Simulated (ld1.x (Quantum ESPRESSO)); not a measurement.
## holmium: TM pseudisation with PBE, scalar-relativistic reference atom.

ld1.x (Quantum ESPRESSO) 7.5 input, shortened:

```
&input
   title='Ho', zed=67., rel=1, dft='PBE', iswitch=3,
   config='[Xe] 4f11 5d1 6s1 6p0'
 /
 &inputp
   pseudotype=2, tm=.true., lloc=1,
   nlcc=.true., rcore=0.60
 /
4
5S  1  0   2.00   0.00  1.90  1.90  0.0
5D  3  2   1.00   0.00  3.65  3.65  0.0
4F  4  3  11.00   0.00  1.15  1.15  0.0
5P  2  1   6.00   0.00  2.10  2.10  0.0
 &test
   configts(1)='4f11 5s2 5p6 5d1 6s1 6p0'
 /
```

Occupied shells without a wave of their own: 6s. They enter only through the test configuration that unscreens the potential, and ld1.x also counts them in the model core charge.

All-electron outer shells of the reference configuration (PBE, scalar-relativistic, ld1.x):

```
shell  level (eV)  outermost node (bohr)  outermost maximum (bohr)
   4p     -302.45                   0.27                      0.51
   4d     -158.59                   0.25                      0.52
   5s      -49.72                   0.61                      1.14
   5p      -25.27                   0.66                      1.29
   6s       -3.66                   1.55                      3.47
   4f       -2.56                      –                      0.53
   6p       -1.17                   1.91                      4.99
   5d       -0.84                   0.75                      2.19
```

Q: Does this generation succeed?

A: No. ld1.x (Quantum ESPRESSO) 7.5 stopped with "run_pseudo: Errors in PS-KS equation": the pseudo-atom solver did not find the valence states with the expected number of nodes, which is the usual sign of a ghost state. Before that it printed "Warning: n=4, l=3 expected 0 nodes, found 1".

Timing: the run behind this lasted 0.96 s of wall time on one thread (processor not recorded).
